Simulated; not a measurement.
## Worked example: the step energy

An elementary step of CH₇Cl₂FSi₂, closed shell (CH₆Cl₂Si₂ ([CH3][Si]([SiH3])([Cl])[Cl]) + HF → CH₃Cl₂FSi ([CH3][Si]([F])([Cl])[Cl]) + SiH₄; Si–Si, H–F broken or loosened, Si–F, Si–H formed or tightened). “Start” and “end” are the PBE0-D4/def2-TZVP structures reached by relaxing down either side of its saddle point, with the molecules still in contact.

Basis: def2-TZVPP and def2-QZVPP; cores frozen in the correlated methods.

Energies in eV:

| quantity | end | start |
| --- | --- | --- |
| Hartree–Fock, triple zeta (X = 3) | -44587.03251 | -44585.16694 |
| Hartree–Fock, quadruple zeta (X = 4) | -44588.41283 | -44586.51766 |
| MP2 correlation, X = 3 | -28.94009 | -29.28242 |
| MP2 correlation, X = 4 | -31.52837 | -31.90510 |
| CCSD(T) correlation, X = 3 | -32.13624 | -32.49672 |

(1) Work out the step energy at the basis limit: extrapolate Hartree–Fock as E(X) = E∞ + A exp(−7.88 √X) and the MP2 correlation as E(X) = E∞ + B X^−2.97 (the exponents that Neese and Valeev fitted for def2-TZVPP and QZVPP), then add CCSD(T) − MP2 in triple zeta.

T1 diagnostic: at most 0.013.

Results:

(1) Each step is linear, so take the differences first (end − start): Hartree–Fock -1.86557 (X = 3) and -1.89517 (X = 4); MP2 correlation 0.34233 and 0.37673; CCSD(T) correlation 0.36048.
Two points give E∞ = E(4) + w [E(4) − E(3)], with w = 1/(exp(7.88 (2 − √3)) − 1) = 0.1377 for Hartree–Fock and w = 1/((4/3)^2.97 − 1) = 0.7407 for the correlation.
Hartree–Fock: -1.89517 + 0.1377 × (-0.02960) = -1.8992 eV.
MP2 correlation: 0.37673 + 0.7407 × 0.03440 = 0.4022 eV.
CCSD(T) − MP2: 0.36048 − 0.34233 = 0.0181 eV.
Sum: -1.8992 + 0.4022 + 0.0181 = -1.4789 eV, or -34.10 kcal/mol. Plain CCSD(T) in triple zeta gives -1.5051 eV, so the larger basis shifts the result by 0.0262 eV.

Labels in which every atom is bracketed show which atoms are joined, not bond orders.

For scale, one of the runs: CCSD(T)/def2-TZVPP, 328 basis functions, launched by `dft run in.yaml --threads 4 --pin off --events-out ev --progress --plain --max-ram 66560MiB --backend cuda --devices 0, --max-vram 37GiB`. The run took 9.5 s on 4 CPU threads of an AMD EPYC 7R13 and a share of one NVIDIA H100 (shared host), with 0.84 GiB of host memory at its peak.
